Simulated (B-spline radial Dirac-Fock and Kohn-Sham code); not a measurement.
# Auger decay of the 2p3/2 hole in Fm⁶⁺

System: Fm⁶⁺ in the configuration [Rn] 5f8.

Level of theory: independent-particle rates on relativistic LDA orbitals of the hole state (multipoles up to L = 3, Coulomb Auger matrix elements, transition energies from Dirac-Fock); an atomic code on a B-spline grid. Kinetic energies are configuration averages from the vacuum level; the two-hole energies are estimated from single-hole states.

```
transition  kinetic energy (eV)  width (meV)  share (%)
   L3-M1M3               8043.1          161        3.2
   L3-M2M3               8458.1          277        5.5
   L3-M2M5               9368.4         85.5        1.7
   L3-M3M3               9834.1          291        5.8
   L3-M3M4              10487.1          333        6.6
   L3-M3M5              10755.4          403        8.0
   L3-M4M5              11396.2          872       17.2
   L3-M5M5              11661.3          534       10.6
   L3-M3N2              13528.0         68.2        1.3
   L3-M3N3              13911.3          126        2.5
   L3-M3N4              14221.1         80.2        1.6
   L3-M3N5              14289.7         95.4        1.9
   L3-M5N3              14830.4         73.1        1.4
   L3-M4N5              14948.6          146        2.9
   L3-M5N4              15140.8          178        3.5
   L3-M5N5              15210.6          207        4.1
```

The listed channels hold 78 % of the non-radiative rate. Summed by principal shells, of 5.06 eV in all: LMM 61.4 %, LMN 27.8 %, LMO 5.9 %, LNN 2.9 %, LNO 1.2 %, LMP 0.5 %.

Values without a named source are computed, but for edge energies of neutral atoms, which are taken from tables.
